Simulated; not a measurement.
## Nudged elastic band run: CH7FOSi

Input:

```yaml
crystal:
  periodic: [false, false, false]
  atoms:
    - { symbol: Si, position_ang: [-0.234725, 0.005363, -0.363228] }
    - { symbol: O, position_ang: [0.872232, 0.972767, 0.528835] }
    - { symbol: H, position_ang: [0.406652, -0.477189, -1.634617] }
    - { symbol: H, position_ang: [-1.374141, 0.928965, -0.649451] }
    - { symbol: C, position_ang: [-0.787173, -1.462508, 0.672897] }
    - { symbol: H, position_ang: [1.106493, 2.199888, -0.57356] }
    - { symbol: F, position_ang: [1.048793, 2.641976, -1.419026] }
    - { symbol: H, position_ang: [1.695687, 0.51861, 0.785098] }
    - { symbol: H, position_ang: [0.056022, -2.143281, 0.910652] }
    - { symbol: H, position_ang: [-1.544013, -2.054179, 0.116306] }
    - { symbol: H, position_ang: [-1.245928, -1.130113, 1.625993] }
basis:
  gaussian: { orbitals: def2-SVP }
hamiltonian:
  xc: pbe
neb:
  order_check: false
  images: 5
  f_tol: 0.05
  max_iterations: 60
  final_atoms:
    - { symbol: Si, position_ang: [-0.5229165, -0.06133499, -1.15098425] }
    - { symbol: O, position_ang: [0.88955147, 1.72742734, 1.38375149] }
    - { symbol: H, position_ang: [-0.69368915, -0.80542797, -2.44511598] }
    - { symbol: H, position_ang: [-1.58688604, 0.98750702, -1.01566072] }
    - { symbol: C, position_ang: [-0.45143808, -1.20116558, 0.32784369] }
    - { symbol: H, position_ang: [1.14795607, 1.6594521, 0.44069244] }
    - { symbol: F, position_ang: [0.93300348, 0.7358218, -1.27636404] }
    - { symbol: H, position_ang: [1.59619997, 1.22136756, 1.82654091] }
    - { symbol: H, position_ang: [0.315385, -1.99102749, 0.1972031] }
    - { symbol: H, position_ang: [-1.43229714, -1.68959429, 0.50032245] }
    - { symbol: H, position_ang: [-0.19497006, -0.5827265, 1.21166991] }
  initial_path:
    images:
      - { positions_ang: [[-0.234725, 0.005363, -0.363228], [0.872232, 0.972767, 0.528835], [0.406652, -0.477189, -1.634617], [-1.374141, 0.928965, -0.649451], [-0.787173, -1.462508, 0.672897], [1.106493, 2.199888, -0.57356], [1.048793, 2.641976, -1.419026], [1.695687, 0.51861, 0.785098], [0.056022, -2.143281, 0.910652], [-1.544013, -2.054179, 0.116306], [-1.245928, -1.130113, 1.625993]] }
      - { positions_ang: [[-0.24769739, 0.06291968, -0.44599849], [0.90491986, 1.00493518, 0.61117852], [0.44151681, -0.46453778, -1.64794032], [-1.40316424, 0.95653806, -0.65139794], [-0.76347174, -1.40154078, 0.62944157], [1.08864277, 2.07314167, -0.46440829], [0.89465383, 2.37104267, -1.39768219], [1.72268906, 0.53676138, 0.8171215], [0.0800936, -2.07556804, 0.8486396], [-1.53122171, -1.99788655, 0.11339768], [-1.18706186, -1.06550649, 1.58754737]] }
      - { positions_ang: [[-0.26066977, 0.12047637, -0.52876898], [0.93760772, 1.03710336, 0.69352205], [0.47638162, -0.45188656, -1.66126364], [-1.43218748, 0.98411112, -0.65334488], [-0.73977047, -1.34057357, 0.58598614], [1.07079254, 1.94639534, -0.35525658], [0.74051466, 2.10010934, -1.37633839], [1.74969113, 0.55491277, 0.849145], [0.1041652, -2.00785508, 0.7866272], [-1.51843042, -1.9415941, 0.11048935], [-1.12819572, -1.00089998, 1.54910173]] }
      - { positions_ang: [[-0.27364216, 0.17803305, -0.61153947], [0.97029558, 1.06927154, 0.77586557], [0.51124643, -0.43923534, -1.67458696], [-1.46121072, 1.01168418, -0.65529182], [-0.71606921, -1.27960635, 0.54253071], [1.05294231, 1.81964901, -0.24610488], [0.58637549, 1.829176, -1.35499458], [1.77669319, 0.57306415, 0.88116849], [0.1282368, -1.94014212, 0.7246148], [-1.50563913, -1.88530165, 0.10758103], [-1.06932959, -0.93629347, 1.5106561]] }
      - { positions_ang: [[-0.35673361, 0.0982437, -0.79135439], [0.94338088, 1.2886568, 0.97849421], [0.10960124, -0.56129955, -1.93142996], [-1.50310249, 1.00362513, -0.77541479], [-0.62785883, -1.25345943, 0.47096837], [1.08461356, 1.76625004, -0.01717244], [0.70191815, 1.4647246, -1.3287844], [1.71652878, 0.78916529, 1.19629263], [0.19061954, -1.95710391, 0.5488109], [-1.4811918, -1.82006587, 0.23849483], [-0.77787641, -0.81843781, 1.41099403]] }
      - { positions_ang: [[-0.43982505, 0.01845436, -0.97116932], [0.91646617, 1.50804207, 1.18112285], [-0.29204396, -0.68336376, -2.18827297], [-1.54499427, 0.99556608, -0.89553776], [-0.53964846, -1.2273125, 0.39940603], [1.11628482, 1.71285107, 0.21176], [0.81746082, 1.1002732, -1.30257422], [1.65636437, 1.00526642, 1.51141677], [0.25300227, -1.9740657, 0.373007], [-1.45674447, -1.75483008, 0.36940864], [-0.48642324, -0.70058216, 1.31133197]] }
      - { positions_ang: [[-0.5229165, -0.06133499, -1.15098425], [0.88955147, 1.72742734, 1.38375149], [-0.69368915, -0.80542797, -2.44511598], [-1.58688604, 0.98750702, -1.01566072], [-0.45143808, -1.20116558, 0.32784369], [1.14795607, 1.6594521, 0.44069244], [0.93300348, 0.7358218, -1.27636404], [1.59619997, 1.22136756, 1.82654091], [0.315385, -1.99102749, 0.1972031], [-1.43229714, -1.68959429, 0.50032245], [-0.19497006, -0.5827265, 1.21166991]] }
```

Launched with:

```bash
$ dft run input.yaml --threads 2 --pin off --max-ram 3072MiB --backend cpu --events-out ev --progress --plain --runs-dir out
```

Output, in part (warnings, iteration lines, the closing report on the highest movable image, with atoms numbered from 0):

```
NEB end point (image 0): max|allowed force component| = 1.999e-2 eV/Å (the criterion of neb.relax_end_points is 1.000e-2)
NEB end point (image 6): max|allowed force component| = 2.175e-2 eV/Å (the criterion of neb.relax_end_points is 1.000e-2)
NEB iter   1: max|band force component| = 2.260e0 eV/Å  barrier→ = 1.2005 eV  barrier← = 1.5466 eV  Δτ_max = 0.1950 Å  (179 SCF iters)
NEB iter   2: max|band force component| = 1.816e0 eV/Å  barrier→ = 0.9148 eV  barrier← = 1.2608 eV  Δτ_max = 0.1995 Å  (139 SCF iters)
NEB iter   3: max|band force component| = 1.236e0 eV/Å  barrier→ = 0.8717 eV  barrier← = 1.2177 eV  Δτ_max = 0.1961 Å  (155 SCF iters)
NEB iter   4: max|band force component| = 2.426e0 eV/Å  barrier→ = 0.6969 eV  barrier← = 1.0430 eV  Δτ_max = 0.1001 Å  (151 SCF iters)
NEB iter   5: max|band force component| = 4.758e-1 eV/Å  barrier→ = 0.6282 eV  barrier← = 0.9742 eV  CI = image 2  Δτ_max = 0.2000 Å  (138 SCF iters)
NEB iter   6: max|band force component| = 6.283e-1 eV/Å  barrier→ = 0.7784 eV  barrier← = 1.1245 eV  CI = image 2  Δτ_max = 0.0954 Å  (149 SCF iters)
NEB iter   7: max|band force component| = 4.143e-1 eV/Å  barrier→ = 0.7496 eV  barrier← = 1.0956 eV  CI = image 2  Δτ_max = 0.0936 Å  (141 SCF iters)
NEB iter   8: max|band force component| = 1.930e-1 eV/Å  barrier→ = 0.7411 eV  barrier← = 1.0872 eV  CI = image 2  Δτ_max = 0.0251 Å  (140 SCF iters)
NEB iter   9: max|band force component| = 1.257e-1 eV/Å  barrier→ = 0.7382 eV  barrier← = 1.0843 eV  CI = image 2  Δτ_max = 0.0512 Å  (142 SCF iters)
NEB iter  10: max|band force component| = 7.842e-2 eV/Å  barrier→ = 0.7362 eV  barrier← = 1.0822 eV  CI = image 2  Δτ_max = 0.0806 Å  (144 SCF iters)
NEB iter  11: max|band force component| = 3.544e-1 eV/Å  barrier→ = 0.7351 eV  barrier← = 1.0811 eV  CI = image 2  Δτ_max = 0.0404 Å  (136 SCF iters)
NEB iter  12: max|band force component| = 4.766e-2 eV/Å  barrier→ = 0.7341 eV  barrier← = 1.0801 eV  CI = image 2  Δτ_max = 0.0244 Å  (143 SCF iters)
NEB iter  13: max|band force component| = 3.766e-2 eV/Å  barrier→ = 0.7327 eV  barrier← = 1.0788 eV  CI = image 2  Δτ_max = 0.0287 Å  (28 SCF iters)
NEB iter  14: max|band force component| = 1.083e-1 eV/Å  barrier→ = 0.7316 eV  barrier← = 1.0777 eV  CI = image 2  Δτ_max = 0.0810 Å  (28 SCF iters)
NEB iter  15: max|band force component| = 1.151e-1 eV/Å  barrier→ = 0.7308 eV  barrier← = 1.0768 eV  CI = image 2  Δτ_max = 0.0405 Å  (140 SCF iters)
NEB iter  16: max|band force component| = 6.486e-2 eV/Å  barrier→ = 0.7301 eV  barrier← = 1.0762 eV  CI = image 2  Δτ_max = 0.0407 Å  (139 SCF iters)
NEB iter  17: max|band force component| = 6.935e-2 eV/Å  barrier→ = 0.7297 eV  barrier← = 1.0757 eV  CI = image 2  Δτ_max = 0.0202 Å  (140 SCF iters)
NEB iter  18: max|band force component| = 3.337e-2 eV/Å  barrier→ = 0.7294 eV  barrier← = 1.0755 eV  CI = image 2  Δτ_max = 0.0000 Å  (277 SCF iters)
Total energy: -13775.52969569 eV, -506.2413789270 hartree
Atom 0 at    -0.244726     0.250968    -0.601279 Å, force    -0.002426     0.001506    -0.000472 eV/Å
Atom 1 at     0.904351     1.073301     0.703230 Å, force    -0.001370    -0.001753     0.000670 eV/Å
Atom 2 at     0.279893    -0.480315    -1.810075 Å, force     0.003021     0.002538     0.002138 eV/Å
Atom 3 at    -1.551538     0.976135    -0.707104 Å, force    -0.003376    -0.005328     0.000235 eV/Å
Atom 4 at    -0.630783    -1.219919     0.555870 Å, force    -0.003591     0.001942    -0.001743 eV/Å
Atom 5 at     1.151422     1.710851    -0.178763 Å, force     0.000930     0.000193     0.003196 eV/Å
Atom 6 at     0.655379     1.816321    -1.346098 Å, force     0.002600    -0.000166    -0.001571 eV/Å
Atom 7 at     1.620378     0.508823     1.051863 Å, force     0.004927     0.000643    -0.004257 eV/Å
Atom 8 at     0.253549    -1.865055     0.749807 Å, force     0.000550     0.000395     0.000492 eV/Å
Atom 9 at    -1.383945    -1.862191     0.049260 Å, force    -0.000614    -0.000189     0.000701 eV/Å
Atom 10 at    -1.054081    -0.908619     1.533188 Å, force    -0.000649     0.000219     0.000610 eV/Å
Dipole moment:     0.349145    -0.239275     0.424438 e Å
```

It converged. The band force fell under the threshold earlier too, but the program's further tests of the path sent the band on. A vibrational analysis at the climbing image gives one clearly imaginary mode, 437i cm⁻¹: a first-order saddle point. The orbitals stay closed-shell, which can raise the energy where a bond breaks towards radicals; this wasn't checked here.

Final band (atoms are numbered from 1 in the order of the input):

```json
{"image": "0", "path coordinate (Å)": "0.00", "energy (eV)": "0.00", "Si1–O2 (Å)": "1.72", "H6–F7 (Å)": "0.96", "Si1–F7 (Å)": "3.12"}
{"image": "1", "path coordinate (Å)": "0.76", "energy (eV)": "0.15", "Si1–O2 (Å)": "1.75", "H6–F7 (Å)": "0.98", "Si1–F7 (Å)": "2.56"}
{"image": "2", "path coordinate (Å)": "1.52", "energy (eV)": "0.73", "Si1–O2 (Å)": "1.92", "H6–F7 (Å)": "1.27", "Si1–F7 (Å)": "1.95"}
{"image": "3", "path coordinate (Å)": "2.30", "energy (eV)": "0.37", "Si1–O2 (Å)": "2.42", "H6–F7 (Å)": "1.66", "Si1–F7 (Å)": "1.72"}
{"image": "4", "path coordinate (Å)": "3.09", "energy (eV)": "-0.12", "Si1–O2 (Å)": "3.00", "H6–F7 (Å)": "1.80", "Si1–F7 (Å)": "1.67"}
{"image": "5", "path coordinate (Å)": "3.88", "energy (eV)": "-0.32", "Si1–O2 (Å)": "3.36", "H6–F7 (Å)": "1.94", "Si1–F7 (Å)": "1.66"}
{"image": "6", "path coordinate (Å)": "4.66", "energy (eV)": "-0.35", "Si1–O2 (Å)": "3.41", "H6–F7 (Å)": "1.96", "Si1–F7 (Å)": "1.66"}
```

Run time: 70 s on 2 threads of Intel(R) Xeon(R) 6975P-C (Granite Rapids), on a shared host, peak memory 0.14 GiB.
